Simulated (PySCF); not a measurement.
## Excitation energy of Ra by level of theory

Ra [Rn] 7s2 (1S) → Ra [Rn] 6d1 7s1 (3D), as a difference of total energies. Calculation: PySCF 2.14, in aug-cc-pVTZ-X2C (10s9p7d4f, 100 functions); scalar relativity by spin-free X2C-1e. The calculations carry no spin-orbit coupling.

```json
{"method": "UHF", "excitation energy (eV)": "1.375"}
{"method": "B3LYP", "excitation energy (eV)": "1.605"}
{"method": "r2SCAN0", "excitation energy (eV)": "1.234"}
```

For comparison: 1.769 eV (measured; NIST levels, between the centres of gravity of the two terms).
